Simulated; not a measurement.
Calculated with an electronic-structure code (gas phase, PBE0-D4/def2-TZVP geometries, no zero-point term in ΔE). CCSD(T)/CBS adds triple-zeta CCSD(T) − MP2 to the extrapolated MP2 energy (def2 sets, frozen cores). This one scheme is used for every species. Each species was taken in one conformer, which may not be the lowest.

`C=CN(C)[SiH2]Cl` + `C=N` → `C=N[SiH2]Cl` + `C=CNC`  (ligand exchange at the Si–N bond)

```tsv
species	CCSD(T)/CBS(def2) energy (Eh)
`C=CN(C)[SiH2]Cl`	-922.58153
`C=N`	-94.52360
`C=N[SiH2]Cl`	-844.05696
`C=CNC`	-173.03872
```

Question: Work out ΔE.

Answer: ΔE = (-844.05696) + (-173.03872) − (-922.58153) − (-94.52360) = 0.00945 Eh = +24.8 kJ/mol.

Question: What do rigid-rotor, harmonic-oscillator terms from PBE0-D4/def2-TZVP frequencies (298.15 K, 1 bar) make of the CCSD(T)/CBS value? (An estimate is asked.)

Answer: the program gave: ΔZPE = -0.4 kJ/mol, ΔH = +23.8 kJ/mol, ΔS = 8 J/(mol·K), ΔG = +21.3 kJ/mol. Modes under 50 cm⁻¹ make the entropy rough.

Largest T1 diagnostic among the species: 0.012.

In def2-TZVPP, CCSD(T) changes the Hartree–Fock value by +18.7 kJ/mol (the triples alone add +2.0 kJ/mol) and MP2 changes it by +19.5 kJ/mol. Leaving LDA and LC-ωPBE aside and taking each functional with its dispersion term where it has one, the values, not all of them listed here, spread over 4.3 kJ/mol, from r2SCAN-D4 to PBE-QIDH. LDA lies +6.3 kJ/mol from PBE without D4.

Wall times of runs on species here (5 to 14 atoms): PBE0-D4/def2-TZVPP single point (4 runs), 0.8 to 9 s each on 2 threads; PBE0-D4/def2-TZVP vibrational analysis (4 runs), 11 s to 2.2 min each on 2 threads, plus one NVIDIA H100 GPU for one of the runs. The processor was Arm Neoverse V1 (where recorded). Some hosts and some GPUs were shared with other jobs. The program was a development build.
